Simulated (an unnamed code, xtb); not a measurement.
One start, two levels: HfCl3(OH), start shape: trigonal monopyramidal, O at the apex.

```xyz
6

Hf    -0.2723    -0.4530    -0.6892
O      0.4581     1.0951     0.9404
H      0.6311     0.7169     1.8166
Cl    -0.4157     1.5455    -2.5236
Cl    -2.4345    -1.0469     0.8441
Cl     2.0333    -1.8575    -0.3882
```
Charge 0, spin multiplicity 1.

With GFN2-xTB as run in xtb 6.7.1 the first stationary point (first-order saddle, 51i cm⁻¹; Cs, four-coordinate with largest angles of 125° and 107°, probably held by the symmetry of the start) lies 46.0 kcal/mol below the start; after following the imaginary mode down by a further 0.12 kcal/mol, the intended bonds are there, in a shape that is four-coordinate with largest angles of 118° and 118°; point group Cs.

**Question.** What does PBE0/def2-TZVP with def2 ECPs, restricted (unnamed code) give from the same start?

**Answer.** The same connectivity: the first stationary point (minimum) lies 111.8 kcal/mol below the start; the intended bonds are there, in a shape that is tetrahedral; point group C3v.
Distances (Å): Hf1–O2 1.882, Hf1–Cl4 2.338, Hf1–Cl5 2.338, Hf1–Cl6 2.338, O2–H3 0.953; angles (°): O2–Hf1–Cl4 109.2, O2–Hf1–Cl5 109.2, O2–Hf1–Cl6 109.2, Cl4–Hf1–Cl5 109.8, Cl4–Hf1–Cl6 109.8, Cl5–Hf1–Cl6 109.8, Hf1–O2–H3 180.0. Spin–orbit coupling is left out, which matters for heavy atoms. Bonds are judged by distance (1.2 times the sum of covalent radii, 1.32 for bridging hydrogen, 1.5 where pieces are held stiffly; atoms across a flat four-ring of two O, N, S or halogen bridges, and doubly bridged s-block atoms, are not joined).
